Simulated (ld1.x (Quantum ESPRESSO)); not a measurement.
PBE PAW dataset for Mn (Z = 25), scalar-relativistic all-electron reference.

ld1.x (Quantum ESPRESSO) 7.5 input, shortened:

```
&input
   title='Mn', zed=25., rel=1, dft='PBE', iswitch=3,
   config='[Ar] 3d5 4s1 4p1'
 /
 &inputp
   pseudotype=3, lpaw=.true., tm=.true., lloc=-1, rcloc=0.40,
   nlcc=.true., new_core_ps=.true.,
   which_augfun='BESSEL', rmatch_augfun=0.30
 /
6
3S  1  0   2.00   0.00  1.15  1.25  0.0
4S  2  0   1.00   0.00  1.15  1.25  0.0
3P  2  1   6.00   0.00  0.30  0.35  0.0
4P  3  1   1.00   0.00  0.30  0.35  0.0
3D  3  2   5.00   0.00  1.15  1.50  0.0
3D  3  2   0.00   1.05  1.15  1.50  0.0
 &test
   configts(1)='3s2 3p6 3d5 4s1 4p1'
 /
```

All-electron outer shells of the reference configuration (PBE, scalar-relativistic, ld1.x):

| shell | level (eV) | outermost node (bohr) | outermost maximum (bohr) |
| --- | --- | --- | --- |
| 2s | -745.50 | 0.08 | 0.23 |
| 2p | -631.74 | – | 0.19 |
| 3s | -87.51 | 0.34 | 0.74 |
| 3p | -56.22 | 0.31 | 0.75 |
| 3d | -8.33 | – | 0.76 |
| 4s | -6.09 | 1.05 | 2.47 |
| 4p | -2.12 | 1.16 | 3.30 |

(1) Is a potential produced?

## Answers

(1) No. ld1.x (Quantum ESPRESSO) 7.5 stopped with "compute_chi: chi too large beyond r_c": the function χ = (ε − T − V_loc)φ does not vanish beyond the cutoff radius.

The calculation behind this lasted 0.08 s of wall time on one thread (processor not recorded).
